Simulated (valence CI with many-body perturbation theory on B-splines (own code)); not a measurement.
Results of a calculation; reference values are marked as such.
## From CI to CI+MBPT in Ts¹⁴⁺

Method: relativistic CI+MBPT: three valence electrons over a frozen Dirac-Fock core [Rn] 5f14, radial functions for each j: 9 s, 9 p, 10 d, 8 f, 5 g, 3 h, 1 i, with the one-electron correlation potential Σ1 (screened to all orders), the two-electron term Σ2, the three-electron term Σ3, Breit, model QED; selected single and double excitations, second order for the rest (own B-spline code, finite nucleus).

No measured spectrum was set against this ion. As an estimate, terms of the open shell hold to 2 to 4 % of their energy, and close levels can change places. Core correlation moves these levels by up to 12000 cm⁻¹, and in measured spectra 5 to 20 % of such shifts remained as error; rates that hang on mixing are uncertain with them. The list stops below the first excitations out of the core. The start configuration was taken from a lighter ion of the sequence.

Each rung adds one term. CI alone is the Dirac-Coulomb CI over the frozen core; QED comes last and gives the full result, which names the levels. Energies are above (6d3/2^3) J=3/2 on the same rung, in cm⁻¹.

Levels are named by their leading jj configuration (3d3/2^4 stands for four electrons in 3d with j = 3/2), which in mixed levels can hold well under half, so a name can repeat and another be missing. Letters in brackets count levels of one name in rising energy.

```csv
Level,CI alone,+ Σ1,+ Σ2,+ Σ3,+ Breit,Full
(6d3/2^2 6d5/2) J=5/2 [a],56336,59430,59869,59893,59097,59250
(6d3/2^2 6d5/2) J=3/2,62940,65989,66231,66304,65534,65686
(6d3/2^2 6d5/2) J=7/2,68586,71805,72045,72013,71178,71335
(6d3/2^2 6d5/2) J=1/2,68879,71972,72128,72185,71404,71562
(6d3/2^2 6d5/2) J=9/2,69551,72700,72773,72777,71950,72103
(6d3/2^2 6d5/2) J=5/2 [b],95198,98591,98441,98330,97497,97663
(6d3/2 6d5/2^2) J=7/2 [a],123324,129493,130648,130649,129066,129373
(6d3/2 6d5/2^2) J=9/2,129198,135475,136319,136347,134721,135032
(6d3/2 6d5/2^2) J=3/2 [a],133159,139367,140872,140832,139265,139578
(6d3/2 6d5/2^2) J=1/2,135216,141451,142846,142875,141303,141629
(6d3/2 6d5/2^2) J=5/2 [a],139822,145924,146271,146119,144575,144880
(6d3/2 6d5/2^2) J=11/2,141005,147317,147699,147653,146014,146325
(6d3/2 6d5/2^2) J=5/2 [b],148132,154477,155457,155335,153737,154063
(6d3/2 6d5/2^2) J=7/2 [b],150047,156307,156751,156617,155025,155341
(6d3/2 6d5/2^2) J=3/2 [b],169844,176388,178335,178141,176533,176864
(6d5/2^3) J=9/2,195325,204683,206640,206611,204208,204678
(6d5/2^3) J=3/2,209386,218572,220615,220449,218121,218597
(6d5/2^3) J=5/2,221375,230660,233437,233184,230848,231323
(6d3/2^2 7s) J=3/2,261765,263580,267499,267757,268273,270165
(6d3/2^2 7s) J=5/2,268750,270618,274903,275065,275558,277429
(6d3/2^2 7s) J=1/2,291257,293240,297012,297169,297670,299559
(6d3/2 6d5/2 7s) J=7/2 [a],325759,330679,335667,335890,335595,337653
(6d3/2 6d5/2 7s) J=5/2 [a],331127,335969,340644,340844,340577,342622
(6d3/2 6d5/2 7s) J=3/2 [a],338337,343227,347451,347696,347438,349499
(6d3/2 6d5/2 7s) J=5/2 [b],342543,347491,352142,352240,351944,353971
(6d3/2 6d5/2 7s) J=9/2,343010,348096,352802,352898,352558,354613
(6d3/2 6d5/2 7s) J=3/2 [b],350515,355525,359951,359980,359686,361709
(6d3/2 6d5/2 7s) J=7/2 [b],351273,356270,360217,360315,360003,362035
(6d3/2 6d5/2 7s) J=1/2,356375,361287,365334,365298,365038,367040
```

How does the ionisation energy move along the ladder, and which term matters most?

CI alone 245.79, + Σ1 248.03, + Σ2 248.91, + Σ3 248.90, + Breit 248.75, + QED 248.79 eV. The largest step is Σ1, 2.24 eV.

The calculation behind this took 3.4 min on one thread of Arm Neoverse N1. The host was shared with other jobs.
